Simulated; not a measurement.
Ligand exchange: C2H5F + Cd(CH3)(NH2) → C2H7N + Cd(CH3)F

Species: C2H5F `CCF`, singlet; Cd(CH3)(NH2), singlet; C2H7N (ethanamine) `CCN`, singlet; Cd(CH3)F, singlet. The partners trade F for NH2: C–F and Cd–NH2 bonds give way to C–NH2 and Cd–F.

Shapes, held fixed at every level: PBE0-D4/def2-TZVP. Flexible molecules stand in one conformer, not always the lowest. Programs: an electronic-structure code. Electronic energies: no zero-point or thermal term.

```
             level                    kind  ΔE (kJ/mol)  less CCSD(T)/def2-TZVPP core time (sum over the molecules)
     HF/def2-TZVPP            Hartree–Fock        -71.4                    -10.5                                  –
 PBE-D4/def2-TZVPP                     GGA        -66.9                     -6.0                               15 s
PBE0-D4/def2-TZVPP           global hybrid        -67.2                     -6.3                               14 s
wB97M-V/def2-TZVPP  range-separated hybrid        -66.0                     -5.1                               54 s
 B2PLYP/def2-TZVPP           double hybrid        -64.7                     -3.8                               25 s
    MP2/def2-TZVPP     perturbation theory        -59.5                     +1.4                                  –
CCSD(T)/def2-TZVPP   coupled cluster or CI        -60.9                      0.0                            6.3 min
```

The highest level, CCSD(T)/def2-TZVPP, gives ΔE = -60.9 kJ/mol; the levels span -71.4 to -59.5. The column of differences is taken from that level and isn't an error. No measured value is set beside it here. For atoms past krypton def2 sets carry core potentials with scalar relativity. Correlated rows may include outer-core shells of Cd, which these sets cover unevenly. Core time is wall time times threads, on shared x86 and Arm servers, and rough.

Time and hardware: 23 timed runs behind this (inputs of 6 to 10 atoms) took 1.1 to 86 s of wall time each (median 3.6 s), on 2 to 4 threads (processor not recorded). Of these: PBE-D4/def2-TZVPP single point (4 runs), 1.1 to 2.4 s each on 2 to 4 threads; PBE0-D4/def2-TZVPP single point (4 runs), 1.1 to 2 s each on 2 to 4 threads; CCSD(T)/def2-TZVPP single point (4 runs), 9.5 to 86 s each on 2 to 4 threads; PBE0-D4/def2-TZVP vibrational analysis (3 runs), 30 to 57 s each on 2 threads. This isn't a like-for-like benchmark. The program was a development build.
